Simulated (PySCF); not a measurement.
PySCF input file for Os(Cp)2 (C₁₀H₁₀Os), SMILES [Os+2].c1cc[cH-]c1.c1cc[cH-]c1 (of its parts, which are bonded in the computed structure), neutral, multiplicity 1, C-PCM-ωB97X/def2-SVP. Coordinates come from a PBE0-D3(BJ)/def2-SVP optimisation. The multiplicity is an assumed one; no other spin state was optimised. The isomer is the one that the SMILES or the coordinates give; other isomers of the formula were not compared. The def2 effective core potentials stand for the cores of Os; spin–orbit coupling is left out.

```python
import numpy as np
from pyscf import gto, scf, dft
from pyscf.solvent import pcm

mol = gto.M(
    atom='''
    Os   -0.00000000    0.00000000   -0.00000000
    C     0.37661834    1.15911203    1.81879897
    C     1.21876252   -0.00000001    1.81879897
    C     0.37661832   -1.15911204    1.81879896
    C    -0.98599959   -0.71637063    1.81879897
    C    -0.98599958    0.71637064    1.81879897
    H     0.71294915    2.19423183    1.83646083
    H     2.30715188   -0.00000001    1.83646082
    H     0.71294913   -2.19423184    1.83646082
    H    -1.86652509   -1.35610984    1.83646082
    H    -1.86652507    1.35610986    1.83646083
    C     0.37661832   -1.15911203   -1.81879897
    C     1.21876252   -0.00000001   -1.81879897
    C     0.37661834    1.15911203   -1.81879896
    C    -0.98599959    0.71637064   -1.81879897
    C    -0.98599959   -0.71637063   -1.81879896
    H     0.71294913   -2.19423184   -1.83646083
    H     2.30715188   -0.00000001   -1.83646082
    H     0.71294915    2.19423183   -1.83646082
    H    -1.86652508    1.35610986   -1.83646082
    H    -1.86652509   -1.35610984   -1.83646083
    ''',
    basis='def2-SVP',
    ecp={'Os': 'def2-svp'},
    charge=0,
    spin=0,
    max_memory=1600,
    verbose=3,
)
mf = dft.RKS(mol, xc='wb97x').density_fit(auxbasis='def2-universal-jkfit')
mf.grids.level = 3
mf.conv_tol = 1e-9
mf.max_cycle = 100
mf.kernel()
res = {}
for name, eps in {'water': 78.355, 'n-hexane': 1.8819, 'diethylether': 4.24}.items():
    s = mf.PCM()
    s.with_solvent.method, s.with_solvent.eps, s.with_solvent.lebedev_order = 'C-PCM', eps, 17
    s.kernel(mf.make_rdm1())
    res[name] = (s.e_tot, eps, s.dip_moment(), s.mo_energy, s.converged)
    print(f'{name}: electrostatic solvation free energy {(s.e_tot - mf.e_tot) * 627.509474:.3f} kcal/mol')
```

Program output:

```
converged SCF energy = -477.441326381586

WARN: PCM is an experimental feature. It is still in testing.
Features and APIs may be changed in the future.

converged SCF energy = -477.448709503022
Dipole moment(X, Y, Z, Debye):  0.00096, -0.00000, -0.00000
water: electrostatic solvation free energy -4.633 kcal/mol

WARN: PCM is an experimental feature. It is still in testing.
Features and APIs may be changed in the future.

converged SCF energy = -477.444672349004
Dipole moment(X, Y, Z, Debye):  0.00031, -0.00000, -0.00000
n-hexane: electrostatic solvation free energy -2.100 kcal/mol

WARN: PCM is an experimental feature. It is still in testing.
Features and APIs may be changed in the future.

converged SCF energy = -477.446926897081
Dipole moment(X, Y, Z, Debye):  0.00063, -0.00000, -0.00000
diethylether: electrostatic solvation free energy -3.514 kcal/mol
```

The calculation finished and met its thresholds.

Cost: around 5 core-minutes (rough).
